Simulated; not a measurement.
Values are calculated unless marked as measured or tabulated.
Dispersion coefficients C6 (hartree bohr^6) between ground-configuration atoms and ions, from the Casimir-Polder integral (3/pi) of alpha_A(iw) alpha_B(iw). Code: a radial shooting solver on a logarithmic mesh with Libxc functionals. Model: scalar-relativistic Kohn-Sham, LDA (Slater exchange, Perdew-Wang correlation), spin-polarised, spherical densities, finite nucleus; open shells are filled with parallel spins first (spin-orbit coupling, left out, can overturn this in heavy ions); Fermi nuclear charge, rms radius of each element as measured or else 0.836 A^(1/3) + 0.57 fm. Response by self-consistent Sternheimer equations with the Hartree and adiabatic LDA kernel, the relativistic mass of each level held fixed and spin-orbit coupling left out. For heavy and open-shell atoms this level of theory can miss by tens of per cent.

C6       Zr    No+   La3+     Zn     Kr    Tb+    No
Zr     1512
No+   692.3  341.7
La3+  198.8  114.4  49.06
Zn    610.2  294.4  93.91  257.5
Kr    399.2  210.8  79.69  180.0  140.9
Tb+   903.7  422.6  127.7  368.5  247.3  544.5
No     1419  660.4  196.4  578.3  385.2  852.7  1337

Static polarisabilities (bohr^3): Zr ([Kr] 4d2 5s2) 111.4, No+ ([Rn] 5f14 7s1) 41.62, La3+ ([Xe]) 7.685, Zn ([Ar] 3d10 4s2) 36.16, Kr ([Kr]) 18.08, Tb+ ([Xe] 4f9 6s1) 65.80, No ([Rn] 5f14 7s2) 101.3. The combination rule 2 Ca Cb / ((alpha_b/alpha_a) Ca + (alpha_a/alpha_b) Cb) gives 181.9 for La3+-Zr, against 198.8 from the integral.

Cost: 7 timed runs behind this needed 1.6 to 8.2 s of wall time each (median 3.4 s), on one thread (processor not recorded).
